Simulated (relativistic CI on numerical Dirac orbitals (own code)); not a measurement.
# Level scheme of Md LXXXII

Method of calculation: Dirac-Coulomb-Breit CI, separate exchange-only KLI orbitals for each configuration, model QED (radiative potential, 1s self-energy scaled to tabulated hydrogen-like ionisation energies), unscaled Slater integrals (own radial code, finite nucleus).

Configuration list (outside the closed core [Ne]): 3s²3p⁶3d², 3s²3p⁵3d³, 3s3p⁶3d³, 3s²3p⁶3d4s, 3s²3p⁶3d4p, 3s²3p⁶3d4d, 3s²3p⁵3d²4s, 3s²3p⁶3d4f, 3s²3p⁵3d²4p, 3s²3p⁶4s², 3s²3p⁵3d²4d, 3p⁶3d⁴, 3p⁵3d⁵, 3p⁵3d⁴4s. Double excitations out of closed p, d and f shells are left out; levels of such configurations are missing from the list, as are those of other unlisted configurations, and high levels can miss mixing partners. These lack a partner that the ground configuration has and come out too high: 3s²3p⁵3d²4p, 3s²3p⁵3d²4d.

The lowest level is 3s²3p⁶3d² ³F2, with 69 % of that term; Hund's rules for 3s²3p⁶3d² give ³F with J = 2, in agreement.

```
No.  Configuration  Term  J   E (eV)    %  Next component (%)  Lifetime (s)         jj configuration (%)
  1      3s²3p⁶3d²    ³F  2    0.000   69               26 ¹D                              3d3/2^2 (100)
  2      3s²3p⁶3d²    ³P  0   38.371   64               36 ¹S      2.01e-02                3d3/2^2 (100)
  3      3s²3p⁶3d²    ³F  3  316.470  100                          3.47e-09            3d3/2 3d5/2 (100)
  4      3s²3p⁶3d²    ³P  2  332.205   50               26 ¹D      7.59e-09            3d3/2 3d5/2 (100)
  5      3s²3p⁶3d²    ¹G  4  336.731   77               23 ³F      7.64e-06            3d3/2 3d5/2 (100)
  6      3s²3p⁶3d²    ³P  1  341.311  100                          5.50e-09            3d3/2 3d5/2 (100)
  7      3s²3p⁵3d³   ³D°  2  416.162   28              16 ⁵F°      3.48e-11         3p3/2^3 3d3/2^3 (99)
  8      3s²3p⁵3d³   ³P°  1  427.438   25              23 ³D°      1.95e-11         3p3/2^3 3d3/2^3 (99)
  9      3s²3p⁵3d³   ³F°  3  430.475   26              19 ³G°      7.26e-11        3p3/2^3 3d3/2^3 (100)
 10      3s²3p⁵3d³   ³P°  0  430.870   52              40 ⁵D°      4.11e-07        3p3/2^3 3d3/2^3 (100)
 11      3s²3p⁶3d²    ³F  4  644.580   77               23 ¹G      2.71e-09                3d5/2^2 (100)
 12      3s²3p⁶3d²    ¹D  2  659.058   48               46 ³P      2.64e-09                3d5/2^2 (100)
 13      3s²3p⁶3d²    ¹S  0  695.925   64               36 ³P      2.24e-09                3d5/2^2 (100)
 14      3s²3p⁵3d³   ⁵F°  3  717.626   38              23 ³D°      4.46e-11  3p3/2^3 3d3/2^2 3d5/2 (100)
 15      3s²3p⁵3d³   ⁵G°  4  725.574   33              23 ³F°      9.16e-11  3p3/2^3 3d3/2^2 3d5/2 (100)
 16      3s²3p⁵3d³   ³P°  2  728.677   22              22 ⁵S°      5.28e-11  3p3/2^3 3d3/2^2 3d5/2 (100)
 17      3s²3p⁵3d³   ³H°  6  734.512   41              27 ³I°      2.98e-02  3p3/2^3 3d3/2^2 3d5/2 (100)
 18      3s²3p⁵3d³   ⁵D°  2  735.129   39              24 ³F°      1.45e-11   3p3/2^3 3d3/2^2 3d5/2 (99)
 19      3s²3p⁵3d³   ⁵D°  1  736.307   39              34 ³D°      1.94e-11  3p3/2^3 3d3/2^2 3d5/2 (100)
 20      3s²3p⁵3d³   ³G°  5  736.375   34              33 ³H°      4.08e-11   3p3/2^3 3d3/2^2 3d5/2 (99)
 21      3s²3p⁵3d³   ³G°  3  739.374   42              18 ³F°      4.26e-11  3p3/2^3 3d3/2^2 3d5/2 (100)
 22      3s²3p⁵3d³   ³F°  4  739.675   26              25 ³H°      3.78e-11  3p3/2^3 3d3/2^2 3d5/2 (100)
 23      3s²3p⁵3d³   ⁵D°  0  739.906   42              39 ³P°      3.88e-11   3p3/2^3 3d3/2^2 3d5/2 (99)
 24      3s²3p⁵3d³   ³G°  4  748.808   37              24 ³F°      1.09e-10  3p3/2^3 3d3/2^2 3d5/2 (100)
 25      3s²3p⁵3d³   ³D°  2  752.661   34              24 ⁵D°      3.68e-11  3p3/2^3 3d3/2^2 3d5/2 (100)
 26      3s²3p⁵3d³   ³S°  1  754.511   32              25 ³P°      1.31e-11  3p3/2^3 3d3/2^2 3d5/2 (100)
 27      3s²3p⁵3d³   ³G°  3  755.629   27              25 ³F°      2.20e-11   3p3/2^3 3d3/2^2 3d5/2 (99)
 28      3s²3p⁵3d³   ¹H°  5  759.646   33              31 ³G°      9.62e-11  3p3/2^3 3d3/2^2 3d5/2 (100)
 29      3s²3p⁵3d³   ³F°  4  782.049   47              18 ⁵D°      8.87e-11   3p3/2^3 3d3/2^2 3d5/2 (99)
 30      3s²3p⁵3d³   ³P°  2  788.545   27              23 ³D°      1.43e-12   3p3/2^3 3d3/2^2 3d5/2 (99)
```

Energies count from the lowest computed level; ° marks odd parity; lifetimes are radiative, by E1, M1, E2, M2, E3 decay to levels of this space only. Filled j subshells are mostly left out of the jj labels.

The mean weight of the leading LS term, summed over parents, in these 30 levels is 46 %, and that of the leading jj configuration (from the same eigenvectors) 100 %, so jj coupling describes them better and the LS labels are nominal.

At this charge energies of transitions that change n are usually good to better than 1 %, and those within a shell (Δn = 0) to a few per cent.

LS names give the leading component of a level, which can be under half, so a name can repeat, a term be missing and a line seem to break the LS rules.

The run behind this needed 0.94 s of wall time on one thread of Arm Neoverse V2. The host was shared with other jobs, which can slow a run.
